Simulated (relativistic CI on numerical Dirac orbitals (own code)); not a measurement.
# Md LXXIII: sensitivity of the levels to the model

Base calculation: Dirac-Coulomb-Breit CI, orbitals from a KLI potential per configuration, QED by a radiative potential, unscaled Slater integrals.

Configurations in the expansion (outside the closed core [Ar]): 3d¹⁰4s, 3d¹⁰4p, 3d¹⁰4d, 3d¹⁰4f, 3d¹⁰5s, 3d¹⁰5p, 3d¹⁰5d, 3d¹⁰5f, 3d¹⁰5g, 3d⁹4s², 3d¹⁰6s, 3d¹⁰6p, 3d⁹4s4p, 3d¹⁰6d, 3d¹⁰6f, 3d¹⁰7s, 3d⁹4s4d, 3d⁹4s4f, 3d¹⁰8s, 3d⁹4s5s, 3d⁹4s5p, 3d⁹4s5d, 3d⁹4s5f. Double excitations out of closed p, d and f shells are left out; levels of such configurations are missing from the list, as are those of other unlisted configurations, and high levels can miss mixing partners.

Variants: (1) P86 correlation estimate; (2) QED terms removed; (3) one mean potential for all configurations. Shifts of the energy above 3d¹⁰4s ²S1/2, in eV, for the lowest level and the first level of each name with at least 55 % of one term (blank where a level changes its place among those of its configuration and J or its character, or is not in the variant):

```
         Level     Base   Δ(1)   Δ(2)   Δ(3)
  3d¹⁰4s ²S1/2     0.00   0.00   0.00   0.00
 3d¹⁰4p ²P°1/2   174.40  +0.08  +4.42  +0.05
 3d¹⁰4p ²P°3/2   714.08  +0.08  +4.38  +0.05
  3d¹⁰4d ²D3/2   958.75  +0.22  +5.61  -0.08
  3d¹⁰4d ²D5/2  1064.43  +0.22  +5.39  -0.08
 3d¹⁰4f ²F°5/2  1316.69  +0.80  +5.65  -0.43
 3d¹⁰4f ²F°7/2  1349.60  +0.80  +5.54  -0.43
  3d¹⁰5s ²S1/2  2399.14  -0.12  +2.88  -0.55
 3d¹⁰5p ²P°1/2  2484.80  -0.07  +4.97  -0.47
 3d¹⁰5p ²P°3/2  2742.42  -0.07  +4.93  -0.49
  3d¹⁰5d ²D3/2  2860.95  -0.01  +5.53  -0.56
  3d¹⁰5d ²D5/2  2913.09  -0.01  +5.42  -0.56
 3d¹⁰5f ²F°5/2  3026.49  +0.78  +5.55  -0.71
 3d¹⁰5f ²F°7/2  3044.71  +0.78  +5.50  -0.71
  3d¹⁰5g ²G7/2  3107.50  +0.78  +5.50  -0.91
  3d¹⁰5g ²G9/2  3115.81  +0.78  +5.47  -0.90
  3d⁹4s² ²D5/2  3262.09  +1.57  -5.64  -0.98
  3d⁹4s² ²D3/2  3554.22  +1.57  -6.26  -0.47
  3d¹⁰6s ²S1/2  3605.46  +0.12  +4.05  -0.67
 3d¹⁰6p ²P°1/2  3653.32  +0.11  +5.19  -0.58
3d⁹4s4p ⁴F°3/2  3705.35  +1.65  -1.81  -0.61
 3d¹⁰6p ²P°3/2  3796.20  +0.11  +5.17  -0.63
```

At this charge energies of transitions that change n are usually good to better than 1 %, and those within a shell (Δn = 0) to a few per cent.

Ionisation energy from the two ground configurations alone: base 6032.42 eV; QED terms removed 6037.97 eV. The NIST ASD value (theoretical) is 6030 eV.

LS names give the leading component of a level, which can be under half, so a name can repeat, a term be missing and a line seem to break the LS rules.

Cost: 4 timed runs behind this took 0.59 to 1 s of wall time each, on one thread of Intel Xeon 6975P-C (Granite Rapids). The hosts were shared with other jobs.
